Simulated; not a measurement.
Stepwise reaction of `C[S][GaH2]` with hydrogen chloride, as a gas-phase model of exchange steps in deposition or etching. ΔE in kJ/mol.

Isolated molecules relaxed with PBE0-D4/def2-TZVP; ΔE leaves out vibrations. CCSD(T)/CBS is the MP2 limit (def2-TZVPP, def2-QZVPP) plus CCSD(T) − MP2 in def2-TZVPP, frozen cores. This one scheme is used for every species. DFT in def2-TZVPP. B3LYP here is the variant with VWN-RPA as its local correlation; programs differ in this. For Ga outer-core shells are correlated without core-valence functions, which leaves a few kJ/mol of doubt a bond. Scalar relativity is left out up to krypton. Each species was taken in one conformer, which may not be the lowest.

```tsv
step	reaction	PBE-D4	B3LYP-D4	ωB97M-V	CCSD(T)/CBS
1	`C[S][GaH2]` + HCl → `C[S][GaH][Cl]` + H₂	-106.2	-108.6	-106.3	-108.2
```

Q: Give the row of step 2, `C[S][GaH][Cl]` + HCl → `C[S][Ga]([Cl])[Cl]` + H₂. (Estimate.)

A: The calculation gave: 
| step | reaction | PBE-D4 | B3LYP-D4 | ωB97M-V | CCSD(T)/CBS |
| --- | --- | --- | --- | --- | --- |
| 2 | `C[S][GaH][Cl]` + HCl → `C[S][Ga]([Cl])[Cl]` + H₂ | -88.3 | -91.3 | -89.0 | -90.8 |

Q: By hand: ΔE of the 2 steps together at CCSD(T)/CBS.

A: (-108.2) + (-90.8) = -199.0 kJ/mol, or -99.5 kJ/mol a step.

In ΔE each step is higher than the one before. All are downhill at CCSD(T)/CBS. PBE-D4 differs from CCSD(T)/CBS by 2.0 to 2.5 kJ/mol a step. Isolated molecules leave out the surface, adducts and barriers. Largest T1 diagnostic: 0.013.

Wall times of runs on species here (2 to 8 atoms): CCSD(T)/def2-QZVPP single point (3 runs), 0.15 to 24 s each on 2 threads, plus one NVIDIA H100 GPU for one of the runs; PBE0-D4/def2-TZVP vibrational analysis (4 runs), 0.15 s to 3 min each on 2 to 4 threads. The processor was Arm Neoverse V1 (where recorded). Some hosts and some GPUs were shared, so the times are rough. The program was a development build.
